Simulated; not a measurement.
Pu30+, configuration [Kr] 4d10 4f14 5s2 5p2. Method: Dirac Kohn-Sham, BLYP, spin-unpolarised, spherical densities, finite nucleus; open shells fill j = l - 1/2 first; Fermi nuclear charge, rms radius 5.8948 fm; computed with a radial shooting solver on a logarithmic mesh with Libxc functionals.

Normalised radial functions P(r) = r R(r) (large component), r in bohr:

```
   r/bohr * 4f5/2 (the largest magnitude, 1.84, reaches the edge; | marks zero)
0.0007903 *
0.0009054 *
 0.001029 *
 0.001179 *
  0.00134 *
 0.001535 *
 0.001745 *
 0.001999 *
 0.002272 *
 0.002603 *
 0.002958 *
 0.003362 *
 0.003852 *
 0.004378 *
 0.005016 *
 0.005701 *
 0.006531 *
 0.007423 *
 0.008505 *
 0.009666 *
  0.01107 *
  0.01259 *
  0.01442 *
  0.01639 *
  0.01863 *
  0.02134 *
  0.02426 *
  0.02779 |*
  0.03158 |*
  0.03618 |*
  0.04113 | *
  0.04712 |  *
  0.05355 |   *
  0.06135 |    *
  0.06973 |       *
  0.07925 |         *
   0.0908 |             *
   0.1032 |                  *
   0.1182 |                       *
   0.1344 |                             *
    0.154 |                                    *
    0.175 |                                          *
   0.2005 |                                                *
   0.2278 |                                                    *
    0.261 |                                                      *
   0.2967 |                                                     *
   0.3399 |                                                  *
   0.3863 |                                            *
   0.4391 |                                     *
    0.503 |                            *
   0.5717 |                     *
    0.655 |             *
   0.7444 |        *
   0.8529 |   *
   0.9694 | *
    1.111 |*
    1.262 *
    1.446 *
    1.644 *
    1.883 *
     2.14 *
```

4f5/2: eigenvalue -1231.8 eV, 0 radial nodes, <r> = 0.327 bohr, 90 % of the charge inside 0.501 bohr.

Timing: the run behind this took 0.14 s on one thread (processor not recorded).
